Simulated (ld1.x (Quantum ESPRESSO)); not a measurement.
# Building the TM potential for Au (Z = 79) (PBE, fully relativistic).

* Element: Au (Z = 79)
* Generator: ld1.x (Quantum ESPRESSO) 7.5
* Type: norm-conserving Troullier–Martins (Kleinman–Bylander form)
* Functional: PBE
* Relativity: fully relativistic
* Frozen core: [Kr] 4d10
* Valence charge: 33
* Reference configuration: 4f14 5s2 5p6 5d10 6s0 6p0 (charge +1)
* Partial waves: 5s (bound): rc 1.45 bohr; 5d (bound): rc 1.25 bohr; 4f (bound): rc 0.70 bohr; 5p (bound): rc 1.55 bohr
* Local potential: the p channel
* Core correction: none

Open shells are filled in proportion to 2j + 1 (rel_dist='average').

All-electron outer shells of the reference configuration (PBE, scalar-relativistic, ld1.x):

| shell | level (eV) | outermost node (bohr) | outermost maximum (bohr) |
| --- | --- | --- | --- |
| 4p | -554.87 | 0.22 | 0.40 |
| 4d | -334.36 | 0.20 | 0.41 |
| 5s | -116.88 | 0.48 | 0.84 |
| 4f | -89.58 | – | 0.37 |
| 5p | -68.34 | 0.52 | 0.96 |
| 5d | -15.33 | 0.56 | 1.21 |
| 6s | -13.21 | 1.11 | 2.24 |
| 6p | -6.71 | 1.31 | 3.06 |

Is a potential produced?

No. ld1.x (Quantum ESPRESSO) 7.5 stopped with "run_pseudo: Errors in PS-KS equation": the pseudo-atom solver did not find the valence states with the expected number of nodes, which is the usual sign of a ghost state. Before that it printed "Warning: n=4, l=3 expected 0 nodes, found 1".

The run behind this lasted 0.84 s of wall time on one thread (processor not recorded).
